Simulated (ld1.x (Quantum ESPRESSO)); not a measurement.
# How hard is this Zn (Z = 30) ultrasoft potential?

```
Element                 : Zn
Generator               : ld1.x (Quantum ESPRESSO) 7.5
Type                    : ultrasoft
Functional              : BLYP
Relativity              : scalar-relativistic
Frozen core             : [Ne]
Valence charge          : 20
Reference configuration : 3s2 3p6 3d10 4s2 4p0
Partial waves           : 3s (bound): rcut 0.90, rcutus 1.05 bohr; 4s (bound): rcut 0.90, rcutus 1.05 bohr; 3p (bound): rcut 1.15, rcutus 1.50 bohr; 4p (bound, empty): rcut 1.15, rcutus 1.50 bohr; 3d (bound): rcut 1.30, rcutus 1.50 bohr; 3d channel at 3.45 Ry: rcut 1.30, rcutus 1.50 bohr; 4f channel at 0.3 Ry: rcut 1.05, rcutus 1.35 bohr
Local potential         : all-electron potential smoothed inside 1.30 bohr (lloc = -1)
Core correction         : Bessel-smoothed model core inside 0.55 bohr
Augmentation charge     : PSQ, inside the norm-conserving radii
```

The pseudo-atom Hamiltonian at the reference potential is diagonalised in spherical Bessel functions j_l(qr) that vanish at 20 bohr, with q² up to the cutoff. All-electron valence levels (Ry): 3s -9.4779, 4s -0.4382, 3p -6.1162, 4p -0.0814, 3d -0.7389.

Question: How do the lowest levels (Ry) of each channel move with the cutoff, and are there ghosts?

Answer:

```
cutoff (Ry)     s #1     s #2     s #3     p #1     p #2     d #1    f #1    f #2  Σ f·Δε (mRy)
          8  -7.2326  -0.2513   0.0146  -4.9557  -0.0212   0.0602  0.1103  0.2404       19818.1
         18  -9.0336  -0.3669   0.0043  -6.0056  -0.0379   0.0592  0.1103  0.2404        9675.6
         35  -9.4401  -0.4134   0.0008  -6.1144  -0.0495  -0.7097  0.1103  0.2404         427.8
         55  -9.4769  -0.4323  -0.0006  -6.1157  -0.0769  -0.7381  0.1103  0.2404          24.3
         90  -9.4777  -0.4381  -0.0010  -6.1161  -0.0811  -0.7388  0.1103  0.2404           1.8
        140  -9.4779  -0.4382  -0.0010  -6.1162  -0.0814  -0.7389  0.1103  0.2404           0.4
        400  -9.4779  -0.4382  -0.0010  -6.1162  -0.0814  -0.7389  0.1103  0.2404           0.0
```

Result: no extra level below or beside the all-electron valence levels (s, p, d, f tested); 10 mRy is reached at 70 Ry and 1 mRy at 110 Ry.

Cost: the run behind this took 1.9 s of wall time on one thread (processor not recorded).
